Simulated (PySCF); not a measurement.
# Simulated characterisation data

PySCF 2.14 calculation with geometry: PBE0-D3(BJ)/def2-SVP, J: B3LYP/pcJ-1 (spin–dipole term left out of most H,H and C,H couplings) and σ from GIAO-PBE0/pcSseg-1; a single conformation, fast rotation and ring inversion assumed for equivalent nuclei, non-relativistic Hamiltonian, no solvent model.

References, each an isolated molecule treated in the same way: ¹H and ¹³C against TMS. Multiplet labels drop J under 1 Hz and among equivalent protons, and merge close values. Unscaled 3J(H,H) run several per cent high. Splittings of carbon signals by F and P are missing where no couplings were computed. Where no couplings were computed, multiplicities follow the n + 1 count of equivalent neighbours, and m marks all less simple cases (inequivalent or close neighbours, rings, F or P nearby). Shifts are as computed. Against solution values, carbons near 30 ppm lie about +2 ppm off and those near 130 ppm about +5 ppm (rms about the fit 1.9 ppm; single classes can miss by 10 ppm). Of 1328 compounds with measured shifts, 309 miss one by over three times the rms of a fit or turn the order of signals round; such compounds aren't used in these exercises. Signals without a measured value on file couldn't be tested in this way; 1H shifts scatter by 0.2 ppm about their fit, and single ones miss by 0.5 ppm.

Compound 1 (C5H6F3PSi). ¹H NMR (400 MHz, computed): δ 8.15 (m, 1H), 5.63 (m, 1H), 5.56 (m, 1H), 4.49 (m, 3H). ¹³C{¹H} NMR (computed): δ 183.9 (C), 168.3 (C), 147.2 (C), 146.0 (CH), 127.9 (CH2). Structure: SMILES C=C/C([SiH3])=P\C(F)=C(F)F.

Compound 2 (C12H18). ¹H NMR (400 MHz, computed): δ 2.20 (s, 18H). ¹³C{¹H} NMR (computed): δ 136.5 (C), 18.8 (CH3). Structure: hexamethylbenzene.

Wall-clock times: PBE0/pcSseg-1 NMR shielding (2 runs, 16 to 30 atoms), 43 to 98 s each on 1 to 2 threads; B3LYP/pcJ-1 indirect spin-spin coupling (30 atoms), 4.9 min on 2 threads. They ran on Arm Neoverse V1 or Intel Xeon Platinum 8259CL. Each time covers all that its run computed. The hosts were shared with other jobs, which can slow a run.
